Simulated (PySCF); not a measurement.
Level of theory: B3LYP-D3(BJ)/def2-TZVP // BP86-D3(BJ)/def2-SVP run with PySCF. Isolated molecules, 0 K electronic values unless said otherwise. One relaxed conformer stands for a flexible species; it need not be the lowest. B3LYP has the VWN-RPA correlation part, as in Gaussian. 

Reference species: [Ti(OCH3)4] (neutral, multiplicity 1).

| Quantity | Value |
|---|---|
| HOMO | -7.44 eV |
| mean distance from the central atom to its bonded neighbours | 1.803 Å |
| coordination number | 4 |
| LUMO | -1.07 eV |

Changed species: [Cr(=O)2(OCH3)2] (M = Cr, dioxo; the reference has M = Ti).

**Question.** Predict the effect on the HOMO, mean distance from the central atom to its bonded neighbours, coordination number and LUMO.

**Answer.** the HOMO falls by 1.00 eV, to -8.44 eV; the mean distance from the central atom to its bonded neighbours drops by 0.143 Å, to 1.660 Å; the coordination number hardly moves; the LUMO decreases by 2.73 eV, to -3.80 eV.
